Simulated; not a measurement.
Program: an electronic-structure code.

The input (input.yaml):

```yaml
crystal:
  periodic: [false, false, false]
  atoms:
    - { symbol: W, position_ang: [0.0, 0.0, 0.0] }
    - { symbol: H, position_ang: [0.0, 0.0, 1.82711] }
    - { symbol: H, position_ang: [1.82711, 0.0, 0.0] }
    - { symbol: H, position_ang: [0.0, 1.82711, 0.0] }
    - { symbol: H, position_ang: [-1.82711, 0.0, 0.0] }
    - { symbol: H, position_ang: [0.0, -1.82711, 0.0] }
    - { symbol: H, position_ang: [0.15, 0.1, 0.0] }
basis:
  gaussian: { orbitals: def2-mTZVP }
hamiltonian:
  xc: revpbe
md:
  timestep: 0.5
  n_steps: 25
  ensemble: nve
  temperature: 1000.0
  initial_velocities: maxwell_boltzmann
  seed: 699304
```

Run as:

```bash
$ dft run input.yaml --threads 1 --pin off --max-ram 2048MiB --backend cpu --events-out ev --progress --plain --runs-dir out
```

Question: What happens when this is run, and what is wrong with the input?

Answer: The last atom was typed 0.18 Å from the first. The program accepted the input, but its numbers aren't properties of this system. The run went to its last step.

```
md step     0: t =     0.00 fs  T =  1000.0 K  F+E_penalty+E_count = -1076.90553710 eV  E_kin = 0.646300 eV  conserved = -1076.25923711 eV  (384 SCF iters)
md step     1: t =     0.50 fs  T = 18170713.0 K  F+E_penalty+E_count = -1913.63354164 eV  E_kin = 11743.731724 eV  conserved = 9830.09818268 eV  (117 SCF iters)
md step     2: t =     1.00 fs  T = 18170725.9 K  F+E_penalty+E_count = -1913.64119394 eV  E_kin = 11743.740077 eV  conserved = 9830.09888297 eV  (76 SCF iters)
md step     3: t =     1.50 fs  T = 18170701.7 K  F+E_penalty+E_count = -1913.62512724 eV  E_kin = 11743.724400 eV  conserved = 9830.09927235 eV  (75 SCF iters)
md step     4: t =     2.00 fs  T = 18170656.5 K  F+E_penalty+E_count = -1913.59534047 eV  E_kin = 11743.695213 eV  conserved = 9830.09987237 eV  (73 SCF iters)
md step     5: t =     2.50 fs  T = 18170611.7 K  F+E_penalty+E_count = -1913.56542672 eV  E_kin = 11743.666218 eV  conserved = 9830.10079144 eV  (87 SCF iters)
md step     6: t =     3.00 fs  T = 18170591.6 K  F+E_penalty+E_count = -1913.55619840 eV  E_kin = 11743.653277 eV  conserved = 9830.09707845 eV  (189 SCF iters)
md step     7: t =     3.50 fs  T = 18170623.8 K  F+E_penalty+E_count = -1913.57629305 eV  E_kin = 11743.674039 eV  conserved = 9830.09774634 eV  (97 SCF iters)
md step     8: t =     4.00 fs  T = 18170733.0 K  F+E_penalty+E_count = -1913.64661966 eV  E_kin = 11743.744658 eV  conserved = 9830.09803840 eV  (76 SCF iters)
md step     9: t =     4.50 fs  T = 18170928.6 K  F+E_penalty+E_count = -1913.77327781 eV  E_kin = 11743.871049 eV  conserved = 9830.09777096 eV  (51 SCF iters)
md step    10: t =     5.00 fs  T = 18171205.8 K  F+E_penalty+E_count = -1913.95336714 eV  E_kin = 11744.050197 eV  conserved = 9830.09682946 eV  (57 SCF iters)
md step    11: t =     5.50 fs  T = 18171544.2 K  F+E_penalty+E_count = -1914.17347832 eV  E_kin = 11744.268897 eV  conserved = 9830.09541840 eV  (56 SCF iters)
md step    12: t =     6.00 fs  T = 18171911.8 K  F+E_penalty+E_count = -1914.41262899 eV  E_kin = 11744.506500 eV  conserved = 9830.09387134 eV  (46 SCF iters)
md step    13: t =     6.50 fs  T = 18172272.7 K  F+E_penalty+E_count = -1914.64721524 eV  E_kin = 11744.739751 eV  conserved = 9830.09253619 eV  (46 SCF iters)
md step    14: t =     7.00 fs  T = 18172594.8 K  F+E_penalty+E_count = -1914.85627584 eV  E_kin = 11744.947948 eV  conserved = 9830.09167255 eV  (46 SCF iters)
md step    15: t =     7.50 fs  T = 18172856.3 K  F+E_penalty+E_count = -1915.02553601 eV  E_kin = 11745.116924 eV  conserved = 9830.09138827 eV  (44 SCF iters)
md step    16: t =     8.00 fs  T = 18173048.1 K  F+E_penalty+E_count = -1915.14924951 eV  E_kin = 11745.240887 eV  conserved = 9830.09163721 eV  (42 SCF iters)
md step    17: t =     8.50 fs  T = 18173173.6 K  F+E_penalty+E_count = -1915.22973970 eV  E_kin = 11745.322009 eV  conserved = 9830.09226899 eV  (41 SCF iters)
md step    18: t =     9.00 fs  T = 18173245.4 K  F+E_penalty+E_count = -1915.27531530 eV  E_kin = 11745.368411 eV  conserved = 9830.09309599 eV  (41 SCF iters)
md step    19: t =     9.50 fs  T = 18173281.1 K  F+E_penalty+E_count = -1915.29753023 eV  E_kin = 11745.391475 eV  conserved = 9830.09394475 eV  (41 SCF iters)
md step    20: t =    10.00 fs  T = 18173299.3 K  F+E_penalty+E_count = -1915.30857411 eV  E_kin = 11745.403257 eV  conserved = 9830.09468279 eV  (39 SCF iters)
md step    21: t =    10.50 fs  T = 18173316.6 K  F+E_penalty+E_count = -1915.31921447 eV  E_kin = 11745.414434 eV  conserved = 9830.09521993 eV  (38 SCF iters)
md step    22: t =    11.00 fs  T = 18173345.1 K  F+E_penalty+E_count = -1915.33736080 eV  E_kin = 11745.432860 eV  conserved = 9830.09549870 eV  (33 SCF iters)
md step    23: t =    11.50 fs  T = 18173391.2 K  F+E_penalty+E_count = -1915.36714236 eV  E_kin = 11745.462629 eV  conserved = 9830.09548676 eV  (32 SCF iters)
md step    24: t =    12.00 fs  T = 18173454.5 K  F+E_penalty+E_count = -1915.40839600 eV  E_kin = 11745.503572 eV  conserved = 9830.09517564 eV  (32 SCF iters)
md step    25: t =    12.50 fs  T = 18173528.2 K  F+E_penalty+E_count = -1915.45655955 eV  E_kin = 11745.551156 eV  conserved = 9830.09459601 eV  (89 SCF iters)
Total energy: -1915.45663064 eV, -70.3917328327 hartree
Atom 0 at    -0.841692    -0.565906     0.010166 Å, force     3.084166     2.867491     0.656237 eV/Å
Atom 1 at    -0.239604    -0.143322     1.771355 Å, force    -0.624290    -0.805237    -1.727911 eV/Å
Atom 2 at     0.844672     0.286428    -0.137721 Å, force    -1.699486    -1.146463     0.263824 eV/Å
Atom 3 at    -0.284058     0.895598    -0.868893 Å, force    -0.801437    -1.039879     0.377894 eV/Å
Atom 4 at    -2.388183     0.704531    -0.007023 Å, force     1.434471    -1.684190    -0.522336 eV/Å
Atom 5 at     0.055908    -2.209982    -1.027671 Å, force    -1.393422     1.808280     0.952292 eV/Å
Atom 6 at   155.669923   103.777161     0.243066 Å, force    -0.000002    -0.000001    -0.000000 eV/Å
Dipole moment:   -13.168836    -8.843418     0.070002 e Å
```

Run time: the revPBE/def2-mTZVP dynamics run behind this (7 atoms in its input) needed 25 s (wall time) on one thread of Intel Xeon 6975P-C (Granite Rapids), with a peak memory of 0.11 GiB. The host was shared, and the program was a development build.
